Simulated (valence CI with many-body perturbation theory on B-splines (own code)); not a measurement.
## Forbidden lines of Ds LXI

Method: configuration interaction combined with many-body perturbation theory (CI+MBPT): four valence electrons over a frozen Dirac-Fock core [Kr] 4d10, a basis of 8 s, 8 p, 9 d, 9 f, 6 g, 3 h, 2 i functions for each j, with the one-electron correlation potential Σ1, the two-electron term Σ2, the three-electron term Σ3, Breit, model QED; selected CI, second order for the rest, scaled by the run's own slope (own B-spline code, finite nucleus).

No measured spectrum was set against this ion. As an estimate, large intervals hold to a few tenths of a per cent, small ones and those within an open d or f shell to about a per cent. Only levels of the ground parity were solved; by the run's estimate the other parity begins above the list, which can be wrong where configurations are misplaced. The start configuration was taken from a lighter ion of the sequence.

Lines 1 to 50 of 120 in falling wavelength, among levels below 117.14 eV, chosen from the decays that carry over 1 % of a level's rate. Wavelengths and rates use the calculated energies. Electric multipoles are in the length gauge, E1 and E2 with the static RPA response of the core. S is in atomic units (e²a₀⁴ for E2 and M2, e²a₀⁶ for E3), for M1 in squared Bohr magnetons. Weak lines are less certain than strong ones. Lines between different terms over intervals too small for the method are left out, as are lines whose strength nearly cancels.

Levels are named by their leading jj configuration (3d3/2^4 stands for four electrons in 3d with j = 3/2), which in mixed levels can hold well under half, so a name can repeat and another be missing. Letters in brackets count levels of one name in rising energy.

```csv
λ vac (nm),Upper,Lower,Type,A (s⁻¹),S (a.u.)
2302,(4f5/2^3 4f7/2) J=8,(4f5/2^3 4f7/2) J=7,M1,5.60e-01,4.31e+00
1547,(4f5/2^3 4f7/2) J=7,(4f5/2^3 4f7/2) J=6 [a],M1,3.26e+00,6.72e+00
293.1,(4f5/2^3 4f7/2) J=3 [c],(4f5/2^3 4f7/2) J=4 [c],M1,3.86e+02,2.52e+00
186.8,(4f5/2^3 4f7/2) J=6 [a],(4f5/2^3 4f7/2) J=5 [a],M1,2.47e+03,7.76e+00
174.2,(4f5/2^4) J=2,(4f5/2^4) J=4,E2,4.23e-02,3.03e-03
151.9,(4f5/2^3 4f7/2) J=2 [c],(4f5/2^3 4f7/2) J=1 [b],M1,3.55e+03,2.31e+00
139.1,(4f5/2^3 4f7/2) J=4 [b],(4f5/2^3 4f7/2) J=3 [b],M1,2.18e+03,1.96e+00
124.3,(4f5/2^3 4f7/2) J=5 [b],(4f5/2^3 4f7/2) J=4 [a],M1,2.42e+03,1.90e+00
108.3,(4f5/2^3 4f7/2) J=5 [c],(4f5/2^3 4f7/2) J=4 [b],M1,2.92e+03,1.51e+00
108.2,(4f5/2^3 4f7/2) J=3 [c],(4f5/2^3 4f7/2) J=4 [b],M1,1.16e+03,3.81e-01
107.6,(4f5/2^3 4f7/2) J=6 [b],(4f5/2^3 4f7/2) J=5 [b],M1,9.79e+02,5.89e-01
107.2,(4f5/2^3 4f7/2) J=4 [c],(4f5/2^3 4f7/2) J=5 [b],M1,2.33e+03,9.56e-01
89.02,(4f5/2^3 4f7/2) J=5 [b],(4f5/2^3 4f7/2) J=5 [a],M1,2.12e+03,6.09e-01
78.55,(4f5/2^3 4f7/2) J=5 [c],(4f5/2^3 4f7/2) J=5 [b],M1,1.54e+03,3.04e-01
77.35,(4f5/2^4) J=0,(4f5/2^4) J=2,E2,1.05e+01,2.61e-03
76.81,(4f5/2^3 4f7/2) J=4 [c],(4f5/2^3 4f7/2) J=3 [b],M1,1.85e+04,2.79e+00
68.85,(4f5/2^3 4f7/2) J=6 [b],(4f5/2^3 4f7/2) J=7,M1,2.07e+03,3.26e-01
67.87,(4f5/2^3 4f7/2) J=4 [b],(4f5/2^3 4f7/2) J=5 [a],M1,9.55e+02,9.96e-02
67.10,(4f5/2^3 4f7/2) J=3 [c],(4f5/2^3 4f7/2) J=2 [b],M1,1.54e+03,1.21e-01
66.30,(4f5/2^3 4f7/2) J=2 [c],(4f5/2^3 4f7/2) J=2 [b],M1,3.59e+03,1.94e-01
65.92,(4f5/2^3 4f7/2) J=6 [b],(4f5/2^3 4f7/2) J=6 [a],M1,8.10e+02,1.12e-01
60.86,(4f5/2^3 4f7/2) J=3 [c],(4f5/2^3 4f7/2) J=3 [b],M1,4.32e+03,2.53e-01
57.98,(4f5/2^3 4f7/2) J=3 [c],(4f5/2^3 4f7/2) J=2 [a],M1,4.68e+03,2.37e-01
57.55,(4f5/2^3 4f7/2) J=4 [c],(4f5/2^3 4f7/2) J=4 [a],M1,6.36e+03,4.04e-01
57.38,(4f5/2^3 4f7/2) J=2 [c],(4f5/2^3 4f7/2) J=2 [a],M1,2.23e+03,7.82e-02
56.57,(4f5/2^3 4f7/2) J=3 [c],(4f5/2^3 4f7/2) J=3 [a],M1,7.76e+02,3.65e-02
56.00,(4f5/2^3 4f7/2) J=2 [c],(4f5/2^3 4f7/2) J=3 [a],M1,1.96e+03,6.39e-02
53.82,(4f5/2^2 4f7/2^2) J=3 [b],(4f5/2^3 4f7/2) J=3 [c],M1,1.35e+04,5.47e-01
53.73,(4f5/2^3 4f7/2) J=5 [c],(4f5/2^3 4f7/2) J=6 [a],M1,1.35e+03,8.57e-02
48.73,(4f5/2^3 4f7/2) J=6 [b],(4f5/2^3 4f7/2) J=5 [a],M1,4.16e+02,2.32e-02
48.13,(4f5/2^3 4f7/2) J=5 [c],(4f5/2^3 4f7/2) J=4 [a],M1,3.11e+03,1.41e-01
48.10,(4f5/2^3 4f7/2) J=3 [c],(4f5/2^3 4f7/2) J=4 [a],M1,6.78e+02,1.96e-02
47.69,(4f5/2^2 4f7/2^2) J=5 [b],(4f5/2^3 4f7/2) J=6 [b],M1,9.75e+03,4.32e-01
47.00,(4f5/2^2 4f7/2^2) J=4 [c],(4f5/2^3 4f7/2) J=4 [c],M1,4.65e+04,1.61e+00
45.47,(4f5/2^2 4f7/2^2) J=3 [b],(4f5/2^3 4f7/2) J=4 [c],M1,2.32e+04,5.65e-01
45.29,(4f5/2^2 4f7/2^2) J=7 [b],(4f5/2^3 4f7/2) J=6 [b],M1,3.41e+03,1.76e-01
42.20,(4f5/2^2 4f7/2^2) J=0 [a],(4f5/2^3 4f7/2) J=1 [b],M1,4.37e+04,1.22e-01
41.73,(4f5/2^3 4f7/2) J=5 [c],(4f5/2^3 4f7/2) J=5 [a],M1,3.02e+03,8.94e-02
39.56,(4f5/2^2 4f7/2^2) J=5 [a],(4f5/2^3 4f7/2) J=5 [b],M1,1.22e+05,3.08e+00
39.05,(4f5/2^2 4f7/2^2) J=4 [b],(4f5/2^3 4f7/2) J=4 [b],M1,4.91e+04,9.76e-01
38.53,(4f5/2^2 4f7/2^2) J=6 [a],(4f5/2^3 4f7/2) J=6 [a],M1,1.15e+05,3.17e+00
36.89,(4f5/2^2 4f7/2^2) J=4 [c],(4f5/2^3 4f7/2) J=4 [b],M1,1.75e+04,2.92e-01
36.80,(4f5/2^3 4f7/2) J=1 [b],(4f5/2^4) J=0,M1,4.84e+05,2.68e+00
36.66,(4f5/2^3 4f7/2) J=1 [a],(4f5/2^4) J=2,M1,3.70e+05,2.03e+00
35.94,(4f5/2^2 4f7/2^2) J=3 [b],(4f5/2^3 4f7/2) J=4 [b],M1,8.08e+04,9.73e-01
35.37,(4f5/2^3 4f7/2) J=5 [a],(4f5/2^4) J=4,M1,7.54e+05,1.36e+01
35.36,(4f5/2^2 4f7/2^2) J=2 [a],(4f5/2^3 4f7/2) J=2 [b],M1,1.24e+04,1.01e-01
35.20,(4f5/2^2 4f7/2^2) J=7 [a],(4f5/2^3 4f7/2) J=7,M1,2.79e+05,6.77e+00
34.83,(4f5/2^2 4f7/2^2) J=3 [a],(4f5/2^3 4f7/2) J=2 [b],M1,5.42e+04,5.94e-01
34.68,(4f5/2^3 4f7/2) J=3 [a],(4f5/2^4) J=2,M1,1.85e+04,2.01e-01
```

The run behind this took 3.5 min of wall time on one thread of Intel Xeon at 2.3 GHz. The host was shared with other jobs, which can slow a run.
